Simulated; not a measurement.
Values are calculated unless marked as measured or tabulated.
Species: Rb II. Configuration: [Kr].

Code: a radial shooting solver on a logarithmic mesh with Libxc functionals. Model: scalar-relativistic Kohn-Sham, PBE, spin-polarised, spherical densities, point nucleus.

Energy parts (eV):
| part | energy |
|---|---|
| total | -81118.335 |
| kinetic | 83078.826 |
| electron-nucleus | -195288.443 |
| Hartree | 33827.598 |
| exchange-correlation | -2736.315 |

Orbitals (lengths in bohr, moments of r in powers of bohr; r(max) is where P^2 peaks; r(90%) holds 90 % of the orbital's charge):
orbital,occ.,eigenvalue (eV),r(max),r(90%)
1s,2,-15039.61,0.02629,0.0721
2s,2,-2014.022,0.1496,0.275
2p,6,-1786.029,0.1196,0.253
3s,2,-303.7823,0.4509,0.758
3p,6,-230.6563,0.4465,0.789
3d,10,-109.7430,0.3932,0.856
4s,2,-37.6310,1.261,2.14
4p,6,-21.6506,1.427,2.59

The highest occupied level is 4p at -21.651 eV. The density falls to 0.001 e/bohr^3 at r = 3.64 bohr.

Run on one thread of a shared host, so times are rough (Arm Neoverse N1): 0.23 s of CPU time, 0.23 s wall, 14 iterations on 2546 mesh points.
